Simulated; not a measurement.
C22H61O20Sn12³⁺ (relaxed from a model of [(RSn)12O14(OH)6]2+, R = Et, whose bonding it doesn't keep). Total charge 3; singlet. Geometry r2SCAN-D4/def2-SVP, basis def2-SVP.

Cartesian coordinates in Å:
```
Sn -0.195 3.114 1.486
Sn -1.006 0.560 3.543
Sn -3.052 1.290 0.960
Sn 0.741 -1.706 1.894
Sn -2.546 -0.929 -1.494
Sn 2.194 2.099 -0.621
Sn -0.758 1.792 -2.088
Sn 2.796 0.652 2.249
Sn -2.237 -2.554 1.329
Sn 0.275 -3.545 -0.709
Sn 1.069 -0.767 -3.064
Sn 3.214 -1.690 -0.164
O -1.022 1.168 1.525
O 0.208 2.795 -0.582
O 1.821 2.302 1.444
O 1.017 -0.022 3.048
O -1.152 -1.404 2.645
O -2.410 1.138 -1.067
O -3.111 -0.839 0.526
O 2.772 -1.568 1.918
O -0.184 -3.446 1.370
O -0.872 -0.287 -2.579
O -1.646 -2.627 -0.695
O 1.292 1.111 -2.230
O 3.147 0.424 0.185
O 1.040 -1.564 -0.202
O -0.417 2.610 3.576
O -2.293 3.317 1.018
O -3.063 0.876 3.083
O 0.561 -2.779 -2.708
O 2.419 -3.684 -0.390
O 2.956 -1.315 -2.276
C 0.329 5.190 1.712
C -0.861 6.133 1.793
C -1.080 0.067 5.633
C -2.453 0.259 6.260
C -5.148 1.730 0.749
C -5.588 1.948 -0.691
C -4.096 -1.321 -2.926
C -4.119 -0.264 -4.023
C 3.669 3.516 -1.271
C 4.748 3.721 -0.215
C -1.141 3.084 -3.757
C 0.045 3.995 -4.047
C 4.416 0.993 3.618
C 4.460 -0.066 4.710
C -3.673 -4.013 1.975
C -4.818 -4.153 0.983
C -0.093 -5.598 -1.236
C 0.486 -6.004 -2.584
C 1.412 -0.722 -5.186
C 1.668 -2.108 -5.766
C 5.325 -2.112 -0.202
C 5.845 -2.660 1.120
H -0.224 3.168 4.343
H -2.810 4.135 1.046
H -3.806 0.952 3.699
H 1.049 -3.396 -3.279
H 2.941 -4.500 -0.367
H 3.724 -0.927 -2.725
H 0.961 5.231 2.614
H 0.977 5.412 0.849
H -0.516 7.169 1.942
H -1.457 6.130 0.866
H -1.529 5.897 2.637
H -0.737 -0.979 5.685
H -0.308 0.693 6.109
H -2.417 -0.004 7.330
H -2.801 1.303 6.202
H -3.215 -0.389 5.800
H -5.666 0.879 1.218
H -5.330 2.617 1.378
H -6.663 2.189 -0.726
H -5.050 2.779 -1.173
H -5.438 1.050 -1.309
H -3.897 -2.334 -3.312
H -5.035 -1.362 -2.350
H -4.927 -0.488 -4.738
H -4.306 0.745 -3.624
H -3.176 -0.242 -4.591
H 4.067 3.129 -2.222
H 3.112 4.440 -1.497
H 5.485 4.457 -0.574
H 4.335 4.106 0.730
H 5.297 2.790 0.001
H -1.391 2.421 -4.601
H -2.054 3.643 -3.495
H -0.185 4.643 -4.907
H 0.276 4.653 -3.195
H 0.954 3.426 -4.299
H 5.320 1.002 2.987
H 4.264 2.014 4.002
H 5.322 0.133 5.367
H 3.558 -0.052 5.340
H 4.578 -1.081 4.302
H -3.090 -4.938 2.108
H -4.002 -3.674 2.970
H -5.527 -4.910 1.356
H -5.379 -3.215 0.857
H -4.476 -4.491 -0.008
H 0.330 -6.181 -0.402
H -1.188 -5.716 -1.201
H 0.319 -7.078 -2.760
H 0.005 -5.470 -3.419
H 1.576 -5.843 -2.642
H 0.520 -0.245 -5.624
H 2.261 -0.036 -5.342
H 1.868 -2.031 -6.847
H 2.548 -2.597 -5.316
H 0.798 -2.773 -5.652
H 5.473 -2.816 -1.037
H 5.808 -1.160 -0.479
H 6.926 -2.862 1.041
H 5.701 -1.952 1.950
H 5.356 -3.604 1.405
```

```csv
run,HOMO (eV),LUMO (eV)
A,-14.10,-9.41
B,-12.88,-10.10
C,-15.21,-8.52
D,-13.15,-10.01
```

In the def2 sets Sn takes a core potential; there is no spin–orbit coupling. Single mean-field runs in def2-SVP are fitted with def2-universal-jkfit.

**Question.** The runs used BHLYP, PBE, PBE0, r2SCAN. Estimate which is which.

**Answer.** A PBE0 (25 % exact exchange); B PBE (0 % exact exchange); C BHLYP (50 % exact exchange); D r2SCAN (0 % exact exchange). Exact exchange lowers occupied and raises empty levels; among semilocal functionals meta-GGAs tend to open the gap a little, and such runs are hard to tell apart. The gap grows from 2.77 eV (PBE) to 6.68 eV (BHLYP).

Timing: 4 timed runs behind this (inputs of 115 atoms) took 9 to 25 s of wall time each, on one NVIDIA H100 GPU, with 11 threads of AMD EPYC 7R13. Of these: r2SCAN-D4/def2-SVP single point, 9 s. Launch command: `dft run in.yaml --threads 11 --pin off --events-out ev --progress --plain --max-ram 174080MiB --backend cuda --devices 0, --max-vram 75GiB`. The hosts were shared, so the times are rough. The program was a development build.
